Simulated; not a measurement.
Reactions of CH8GeO2Si, SMILES `CO[SiH2][O][GeH3]`.

Isolated molecules relaxed with PBE0-D4/def2-TZVP; ΔE leaves out vibrations. CCSD(T)/CBS is the MP2 limit (def2-TZVPP, def2-QZVPP) plus CCSD(T) − MP2 in def2-TZVPP, frozen cores. This one scheme is used for every species. Functionals use def2-TZVPP. Triplets are unrestricted, without spin–orbit coupling. def2 core potentials past Kr. For Ge, In outer-core shells are correlated without core-valence functions, which leaves a few kJ/mol of doubt a bond. Scalar relativity is left out up to krypton. Each species was taken in one conformer, which may not be the lowest. Close contacts that the SMILES don't draw, and that count in the energies: In···O 2.47 Å in `CO[SiH2][CH](F)[InH2]`.

```csv
reaction,PBE-D4 (kcal/mol),CCSD(T)/CBS(def2) (kcal/mol)
`CO[SiH2][O][GeH3]` + `N[SiH2][SiH](O)F` → `CO[SiH2][SiH2]N` + `O[SiH](F)[O][GeH3]`,-4.5,-5.2
`CO[SiH2][O][GeH3]` → `[CH2]` (triplet) + `O[SiH2][O][GeH3]`,91.9,89.8
`CO[SiH2][O][GeH3]` → `O[SiH2][CH2][GeH2][OH]`,-1.1,0.4
`CO[SiH2][O][GeH3]` + `CB(O)F` → `O[B](F)[GeH3]` + `CO[SiH2]OC`,32.6,36.9
`CO[SiH2][O][GeH3]` + NH₃ → `CO[SiH2]N` + `[OH][GeH3]`,12.2,14.6
`CO[SiH2][O][GeH3]` + H₂S → `CO[SiH2]S` + `[OH][GeH3]`,11.1,15.3
`CO[SiH2][O][GeH3]` → `[OH][GeH3]` + `CO[SiH]`,67.1,72.9
`CO[SiH2][O][GeH3]` + `C[CH](F)[InH2]` → `CO[SiH2][CH](F)[InH2]` + `C[O][GeH3]`,34.8,37.7
`CO[SiH2][O][GeH3]` + H₂O → `O[SiH2][O][GeH3]` + CH₃OH,-0.7,0.2
`CO[SiH2][O][GeH3]` → `[CH3][Ge]([OH])([OH])[SiH3]`,7.3,12.5
```

Largest T1 diagnostic: 0.015, for `CO[SiH]`.

Wall-clock times of runs on species here (3 to 14 atoms): PBE-D4/def2-TZVPP single point (22 runs), 0.2 to 7 s each on 2 to 4 threads, plus one NVIDIA H100 GPU for 4 of the runs; PBE0-D4/def2-TZVP vibrational analysis (16 runs), 0.8 s to 3.6 min each on 2 to 4 threads, plus one NVIDIA H100 GPU for 2 of the runs. They ran on various AMD EPYC, Arm Neoverse and Intel Xeon processors (where recorded). Some hosts and some GPUs were shared, and the program was a development build.
